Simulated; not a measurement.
Task: All-electron atom: Cn in [Rn] 5f14 6d10 7s2 (a chosen configuration; the ground configuration is not known). All-electron calculation, Dirac Kohn-Sham, AM05, spin-unpolarised, spherical densities, point nucleus. Program: a radial shooting solver on a logarithmic mesh with Libxc functionals. Some entries of the table are withheld. Estimate them.

orbital,occ.,eigenvalue (hartree),<1/r> (bohr^-1),r(max) (bohr)
1s1/2,2,-7086.406,192.4,0.005192
2s1/2,2,-1440.149,51.41,0.03438
2p1/2,2,-1394.317,50.96,0.02250
2p3/2,4,-993.9448,28.74,0.03459
3s1/2,2,-385.1650,17.85,0.09925
3p1/2,2,-365.0139,17.64,0.09055
3p3/2,4,-268.1767,11.71,0.1140
3d3/2,4,-240.1404,11.61,0.08612
3d5/2,6,-223.7064,10.75,0.09181
4s1/2,2,-109.6921,7.539,0.2201
4p1/2,2,-100.2700,7.385,(1)
4p3/2,4,-72.69077,5.370,(2)
4d3/2,4,-59.07636,5.205,0.2439
4d5/2,6,-54.65608,4.897,0.2549
4f5/2,6,-36.77407,4.685,0.2081
4f7/2,8,-35.47417,4.570,0.2128
5s1/2,2,-28.28930,3.468,0.4386
5p1/2,2,(3),3.338,0.4437
5p3/2,4,(4),2.557,0.5247
5d3/2,4,-10.56204,2.354,0.5423
5d5/2,6,-9.45185,2.226,0.5650
6s1/2,2,-5.01022,1.530,0.8707
6p1/2,2,(5),1.407,0.9170
5f5/2,6,-2.74950,1.850,0.6086
5f7/2,8,-2.51733,1.801,0.6212
6p3/2,4,(6),1.068,1.114
6d3/2,4,-0.37120,0.7855,(7)
7s1/2,2,-0.34914,0.5293,2.060
6d5/2,6,-0.25391,0.7158,(8)
7p1/2,0,-0.09728,0.3900,2.538

Result: 
(1) 4p1/2 r(max) (bohr): 0.2150
(2) 4p3/2 r(max) (bohr): 0.2580
(3) 5p1/2 eigenvalue (hartree): -24.17005
(4) 5p3/2 eigenvalue (hartree): -16.25634
(5) 6p1/2 eigenvalue (hartree): -3.55445
(6) 6p3/2 eigenvalue (hartree): -1.92493
(7) 6d3/2 r(max) (bohr): 1.347
(8) 6d5/2 r(max) (bohr): 1.437

Cost: the calculation behind this took 0.25 s of wall time on one thread of Arm Neoverse V2. The host was shared with other jobs, which can slow a run.
